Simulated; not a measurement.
Which method gave which barrier?

Saddle point of CH₃BCl₃F₃Sn, closed shell (CH₃Cl₃Sn ([CH3][Sn]([Cl])([Cl])[Cl]) + BF₃ ([F][B]([F])[F]) → CH₃BCl₃F₃Sn ([CH3][B]1([F])[F][Sn]([Cl])([Cl])([Cl])[F]1); bonds formed: B1–C6, F2–Sn5, F3–Sn5; bonds broken: Sn5–C6; bonds weakened to dative contacts: B1–F2, B1–F3), PBE0-D4/def2-TZVP structure:

B1  (0.095, -1.366, -0.021)
F2  (1.245, -1.096, 0.748)
F3  (0.424, -1.113, -1.370)
F4  (-0.464, -2.554, 0.204)
Sn5  (0.801, 1.037, -0.327)
C6  (-1.126, -0.138, 0.441)
Cl7  (-0.387, 2.199, -1.916)
Cl8  (0.991, 2.250, 1.617)
Cl9  (2.925, 0.854, -1.147)
H10  (-1.905, -0.499, -0.234)
H11  (-1.246, -0.507, 1.462)
H12  (-1.354, 0.933, 0.541)
(Å)

Basis: def2-TZVPP, with def2-QZVPP for the basis limit; cores frozen in the correlated methods. Filled d shells of the heavier atoms are correlated. Core potentials replace the inner electrons of the atoms past krypton. The def2 sets are not built for correlating such inner shells, so the correlated values are less sure here. Extrapolation: Hartree–Fock as exp(−7.88 √X), correlation as X^−2.97. Four methods, as single points on the PBE0-D4 structures, gave these electronic barriers from the start structure: 171.3, 186.7, 203.2, 255.9 kJ/mol.

Problem. The methods were, in alphabetical order, BHLYP-D4, BLYP-D4, HF, PBE0-D4. Which gave which? (A judgement: the text doesn't fix the answer.)

Solution. By the calculation: PBE0-D4 171.3; BLYP-D4 186.7; BHLYP-D4 203.2; HF 255.9 kJ/mol. For comparison, CCSD(T) at an estimated basis limit (MP2 extrapolated from triple and quadruple zeta, plus CCSD(T) − MP2 in triple zeta) gives 175.8 kJ/mol.

T1 diagnostic: at most 0.013.

Ligand swaps between two centres remove the fluorinated layer in thermal atomic layer etching, and scramble precursors in the gas phase.

Labels in which every atom is bracketed show which atoms are joined, not bond orders.

For scale, one of the runs: CCSD(T)/def2-TZVPP, 373 basis functions, launched by `dft run in.yaml --threads 4 --pin off --events-out ev --progress --plain --max-ram 66560MiB --backend cuda --devices 0, --max-vram 37GiB`. Hardware: 4 CPU threads of an AMD EPYC 7R13 and a share of one NVIDIA H100, shared host. Wall time 37 s; peak host memory 0.91 GiB.
